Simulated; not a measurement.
Effect of the nuclear size on the dubnium ion Db3+, [Rn] 5f14 6d2. All-electron calculation, Dirac Kohn-Sham, BLYP, spin-unpolarised, spherical densities, finite nucleus; open shells fill j = l - 1/2 first; Fermi nuclear charge, rms radius 5.96 fm. Program: a radial shooting solver on a logarithmic mesh with Libxc functionals. The rms radius is varied about that value; shifts are against it.

| rms radius (fm) | total energy shift (eV) | density at nucleus (e/bohr^3) | 1s1/2 shift (meV) | 2s1/2 shift (meV) | 6s1/2 shift (meV) | 6p1/2 shift (meV) | 7s1/2 (empty) shift (meV) | 6d3/2 shift (meV) | 7p1/2 (empty) shift (meV) |
|---|---|---|---|---|---|---|---|---|---|
| 4.911 | -435 | 2.186e+07 | -160000 | -31400 | -130 | -13.6 | -20.1 | 1.58 | -2.27 |
| 5.5427 | -175 | 1.988e+07 | -64500 | -12600 | -52.2 | -5.49 | -8.10 | 0.637 | -0.918 |
| 5.9599 | 0 | 1.878e+07 | 0.000 | 0.000 | 0.000 | 0.000 | 0.000 | 0.000 | 0.000 |
| 6.4427 | 206 | 1.767e+07 | 76000 | 14800 | 61.3 | 6.49 | 9.52 | -0.751 | 1.08 |
| 6.8122 | 366 | 1.691e+07 | 135000 | 26400 | 109 | 11.5 | 16.9 | -1.34 | 1.93 |

Slopes of the eigenvalues against <r^2> in GHz/fm^2, as finite differences over the two radii next to the reference (eigenvalue slopes, not the field-shift constants of lines): 1s1/2 3150000, 2s1/2 616000, 6s1/2 2540, 6p1/2 269, 7s1/2 (empty) 395, 6d3/2 -31.1, 7p1/2 (empty) 44.9.

Timing: 5 timed runs behind this needed 0.29 s of wall time each, on one thread (processor not recorded).
